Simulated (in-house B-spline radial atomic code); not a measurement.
**Removing one electron from Bh⁷⁺**

Closed shell [Rn] 5f14. Computed with a B-spline radial code for spherical atoms: Koopmans values of Dirac-Hartree-Fock plus a diagonal self-energy, in second order or with its direct term screened (direct RPA, with the hole-particle interaction, or full time-dependent Hartree-Fock), linearised in energy; no-pair Dirac-Coulomb Hamiltonian, finite nucleus. Shifts add to the Koopmans value (the ΔSCF shift is orbital relaxation alone); the final value takes TDHF screening with Breit and QED.

Command:
```bash
python run_mb.py task.json out
```
Settings (nuclear radius in fm, box in bohr, cutoff in hartree):
```
basis_form          2
Z                   107
core_configuration  [Rn] 5f14
rms_radius          5.97332
mass_number         270
speed_of_light      137.036
box_radius          8.943
lmax                7
intervals           60
virtual_cutoff      45796.0
```

Cost of the run: 4.7 min on 1 thread of Arm Neoverse V1 (shared host).

Energies in eV:

```
subshell  Koopmans  ΔSCF shift  second order  direct RPA  hole-particle    TDHF  Breit + QED   final
   6p3/2    128.48      -0.666             ?           ?              ?       ?            ?       ?
   5f7/2    132.58      -3.176        -2.462      -0.697         -1.074  -1.066        0.257  131.77
   5f5/2    136.88      -3.380        -2.704      -0.809         -1.206  -1.200        0.175  135.86
```

Problem. What does the self-energy do to 6p3/2?

Solution. It shifts the removal energy by 1.197 eV in second order, 0.825 with direct RPA, 0.806 with the hole-particle term and 0.879 with TDHF screening (quasi-particle weight 0.980); Breit and QED add -0.152 eV. The final value is 129.21 eV.
